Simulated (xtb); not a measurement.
xtb input (GFN2-xTB):

```bash
xtb mol.xyz --gfn 2 --ohess tight --chrg 0 --uhf 1
```
mol.xyz:
```
3

Se    -0.09447184     0.14340017     0.71082997
H     -1.15679773     0.20099066    -0.37382099
O      1.25186639    -0.26947785    -0.36614044
```

Output:

```
-----------------------------------------------------------
     |                   =====================                   |
     |                           x T B                           |
     |                   =====================                   |
     |                         S. Grimme                         |
     |          Mulliken Center for Theoretical Chemistry        |
     |                    University of Bonn                     |
      -----------------------------------------------------------

   xtb is free software: you can redistribute it and/or modify it under
   the terms of the GNU Lesser General Public License as published by
   the Free Software Foundation, either version 3 of the License, or
   (at your option) any later version.

   xtb is distributed in the hope that it will be useful,
   but WITHOUT ANY WARRANTY; without even the implied warranty of
   MERCHANTABILITY or FITNESS FOR A PARTICULAR PURPOSE.  See the
   GNU Lesser General Public License for more details.

   Cite this work as:
   * C. Bannwarth, E. Caldeweyher, S. Ehlert, A. Hansen, P. Pracht,
     J. Seibert, S. Spicher, S. Grimme, WIREs Comput. Mol. Sci., 2020, 11,
     e01493. DOI: 10.1002/wcms.1493

   for GFN2-xTB:
   * C. Bannwarth, S. Ehlert and S. Grimme., J. Chem. Theory Comput., 2019,
     15, 1652-1671. DOI: 10.1021/acs.jctc.8b01176
   for GFN1-xTB:
   * S. Grimme, C. Bannwarth, P. Shushkov, J. Chem. Theory Comput., 2017,
     13, 1989-2009. DOI: 10.1021/acs.jctc.7b00118
   for GFN0-xTB:
   * P. Pracht, E. Caldeweyher, S. Ehlert, S. Grimme, ChemRxiv, 2019, preprint.
     DOI: 10.26434/chemrxiv.8326202.v1
   for GFN-FF:
   * S. Spicher and S. Grimme, Angew. Chem. Int. Ed., 2020, 59, 15665-15673.
     DOI: 10.1002/anie.202004239

   for ALPB and GBSA implicit solvation:
   * S. Ehlert, M. Stahn, S. Spicher, S. Grimme, J. Chem. Theory Comput.,
     2021, 17, 4250-4261. DOI: 10.1021/acs.jctc.1c00471

   for ddCOSMO and CPCM-X implicit solvation:
   * M. Stahn, S. Ehlert, S. Grimme, J. Phys. Chem. A,
     2023, XX, XXXX-XXXX. DOI: 10.1021/acs.jpca.3c04382

   for DFT-D4:
   * E. Caldeweyher, C. Bannwarth and S. Grimme, J. Chem. Phys., 2017,
     147, 034112. DOI: 10.1063/1.4993215
   * E. Caldeweyher, S. Ehlert, A. Hansen, H. Neugebauer, S. Spicher,
     C. Bannwarth and S. Grimme, J. Chem. Phys., 2019, 150, 154122.
     DOI: 10.1063/1.5090222
   * E. Caldeweyher, J.-M. Mewes, S. Ehlert and S. Grimme, Phys. Chem. Chem. Phys.
     2020, 22, 8499-8512. DOI: 10.1039/D0CP00502A

   for sTDA-xTB:
   * S. Grimme and C. Bannwarth, J. Chem. Phys., 2016, 145, 054103.
     DOI: 10.1063/1.4959605

   in the mass-spec context:
   * V. Asgeirsson, C. Bauer and S. Grimme, Chem. Sci., 2017, 8, 4879.
[...]
molecular dipole:
                 x           y           z       tot (Debye)
 q only:       -0.984       0.250       0.415
   full:       -1.098       0.274       0.423       3.071
molecular quadrupole (traceless):
                xx          xy          yy          xz          yz          zz
 q only:       -1.383       0.416       0.451       0.838      -0.077       0.932
  q+dip:       -1.818       0.649       0.669       1.565      -0.227       1.149
   full:       -2.162       0.913       1.295       1.981      -0.446       0.867

           -------------------------------------------------
          |                Geometry Summary                 |
           -------------------------------------------------

      molecular mass/u    :       95.9667342
   center of mass at/Å    :        0.1570830       0.0602132       0.4660114
  moments of inertia/u·Å² :        0.2129835E+01   0.3465726E+02   0.3678710E+02
rotational constants/cm⁻¹ :        0.7914995E+01   0.4864098E+00   0.4582485E+00

 * 1 selected distances

     #   Z          #   Z                                           value/Å
     1  34 Se       3   8 O                                       1.6054428 (max)

 * 1 distinct bonds (by element types)

   Z      Z             #   av. dist./Å        max./Å        min./Å
   8 O   34 Se          1     1.6054428     1.6054428     1.6054428

           -------------------------------------------------
          |               Frequency Printout                |
           -------------------------------------------------
 projected vibrational frequencies (cm⁻¹)
eigval :       -0.00    -0.00     0.00     0.00     0.00     0.00
eigval :      796.73   872.38  1753.02
 reduced masses (amu)
   1: 19.79   2: 60.48   3: 65.06   4: 72.01   5: 15.85   6: 22.53   7: 17.35   8: 12.71
   9:  2.12
 IR intensities (km·mol⁻¹)
   1: 10.79   2:  0.27   3:  1.39   4:  2.28   5: 10.14   6:  7.79   7: 93.87   8: 64.29
   9:524.77
 Raman intensities (Ä⁴*amu⁻¹)
   1:  0.00   2:  0.00   3:  0.00   4:  0.00   5:  0.00   6:  0.00   7:  0.00   8:  0.00
   9:  0.00
 output can be read by thermo (or use thermo option).
 writing <g98.out> molden fake output.
 recommended (thermochemical) frequency scaling factor: 1.0
           -------------------------------------------------
          |             Thermodynamic Functions             |
           -------------------------------------------------

cs  symmetry found (for desy threshold:  0.10E+00) used in thermo

          ...................................................
          :                      SETUP                      :
          :.................................................:
          :  # frequencies                           3      :
          :  # imaginary freq.                       0      :
          :  linear?                             false      :
          :  only rotor calc.                    false      :
          :  symmetry                               cs      :
          :  rotational number                       1      :
          :  scaling factor                  1.0000000      :
          :  rotor cutoff                   50.0000000 cm⁻¹ :
          :  imag. cutoff                  -20.0000000 cm⁻¹ :
          :.................................................:

    mode    ω/cm⁻¹     T·S(HO)/kcal·mol⁻¹    T·S(FR)/kcal·mol⁻¹   T·S(vib)
   ------------------------------------------------------------------------
   ------------------------------------------------------------------------

   temp. (K)  partition function   enthalpy   heat capacity  entropy
                                   cal/mol     cal/K/mol   cal/K/mol   J/K/mol
 298.15  VIB   1.04                   88.454      1.225      0.370
         ROT  0.398E+04              888.752      2.981     19.454
         INT  0.413E+04              977.206      4.206     19.824
         TR   0.910E+27             1481.254      4.968     39.577
         TOT                        2458.4603     9.1742    59.4008   248.5332
Note: The following floating-point exceptions are signalling: IEEE_DENORMAL
normal termination of xtb

       T/K    H(0)-H(T)+PV         H(T)/Eh          T*S/Eh         G(T)/Eh
   ------------------------------------------------------------------------
    298.15    0.391781E-02    0.117140E-01    0.282233E-01   -0.165093E-01
   ------------------------------------------------------------------------

         :::::::::::::::::::::::::::::::::::::::::::::::::::::
         ::                  THERMODYNAMIC                  ::
         :::::::::::::::::::::::::::::::::::::::::::::::::::::
         :: total free energy          -7.703248410178 Eh   ::
         ::.................................................::
         :: total energy               -7.686739149464 Eh   ::
         :: zero point energy           0.007796193910 Eh   ::
         :: G(RRHO) w/o ZPVE           -0.024305454624 Eh   ::
         :: G(RRHO) contrib.           -0.016509260714 Eh   ::
         :::::::::::::::::::::::::::::::::::::::::::::::::::::

optimized geometry written to: xtbopt.xyz

           -------------------------------------------------
          | TOTAL ENERGY               -7.686739149464 Eh   |
          | TOTAL ENTHALPY             -7.675025149736 Eh   |
          | TOTAL FREE ENERGY          -7.703248410178 Eh   |
          | GRADIENT NORM               0.000244382093 Eh/α |
          | HOMO-LUMO GAP               4.509911453168 eV   |
           -------------------------------------------------

------------------------------------------------------------------------
------------------------------------------------------------------------
 total:
 SCF:
 ANC optimizer:
 analytical hessian:
```
